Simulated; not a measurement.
Reactions of `FCNC[SiH3]`.

Computed with an electronic-structure code on PBE0-D4/def2-TZVP structures; ΔE is electronic, products minus reactants. CCSD(T)/CBS is the MP2 limit (def2-TZVPP, def2-QZVPP) plus CCSD(T) − MP2 in def2-TZVPP, frozen cores. This one scheme is used for every species. DFT in def2-TZVPP. Elements past krypton have def2 core potentials. For Ge, Sn outer-core shells are correlated without core-valence functions, which leaves a few kJ/mol of doubt a bond. Scalar relativity is left out up to krypton. One conformer a species, not always the lowest.

| reaction | MP2/CBS(def2) (kcal/mol) | ωB97X-V (kcal/mol) | CCSD/CBS(def2) (kcal/mol) | CCSD(T)/CBS(def2) (kcal/mol) |
| --- | --- | --- | --- | --- |
| `FCNC[SiH3]` + `C[NH][AlH][OH]` → `C[NH][AlH][O][SiH3]` + `CNCF` | -30.7 | -30.3 | -31.2 | -30.4 |
| `FCNC[SiH3]` + `O[SiH](F)S` → `O[SiH]([SiH3])S` + `FCNCF` | 52.1 | 45.7 | 49.5 | 49.0 |
| `FCNC[SiH3]` + `OC(O)=S` → `OC(=S)O[SiH3]` + `CNCF` | -27.2 | -25.7 | -26.5 | -26.3 |
| `FCNC[SiH3]` + `[NH2][SnH3]` → `FC[NH][SnH3]` + `NC[SiH3]` | 2.1 | 2.1 | 2.0 | 2.0 |
| `FCNC[SiH3]` + `B[SiH](O)[SiH3]` → `B[SiH]([SiH3])O[SiH3]` + `CNCF` | -28.9 | -28.0 | -29.1 | -28.4 |
| `FCNC[SiH3]` + `BC(F)[SiH3]` → `FC([SiH3])B[SiH3]` + `CNCF` | 0.7 | -0.1 | 0.4 | -0.4 |
| `FCNC[SiH3]` + `C=C(O)F` → `C=C(O)[SiH3]` + `FCNCF` | -0.3 | 0.6 | -0.2 | -0.5 |
| `FCNC[SiH3]` + `FBS` → `FBSCF` + `NC[SiH3]` | 6.3 | 7.3 | 6.8 | 6.6 |
| `FCNC[SiH3]` + `[OH][Al]([Cl])[Cl]` → `[SiH3][O][Al]([Cl])[Cl]` + `CNCF` | -29.4 | -28.7 | -30.0 | -29.1 |
| `FCNC[SiH3]` + `C[C](=S)[GeH3]` → `[SiH3][C](=S)[GeH3]` + `CCNCF` | 1.5 | 2.6 | 1.5 | 1.3 |

Largest T1 diagnostic: 0.016, for `OC(O)=S`.

Wall times of runs on species here (5 to 14 atoms): PBE0-D4/def2-TZVPP single point (25 runs), 0.65 to 5.5 s each on 2 to 4 threads; CCSD(T)/def2-QZVPP single point, 3.1 min on 2 threads. They ran on various AMD EPYC, Arm Neoverse and Intel Xeon processors (where recorded). Some hosts were shared, so the times are rough. The program was a development build.
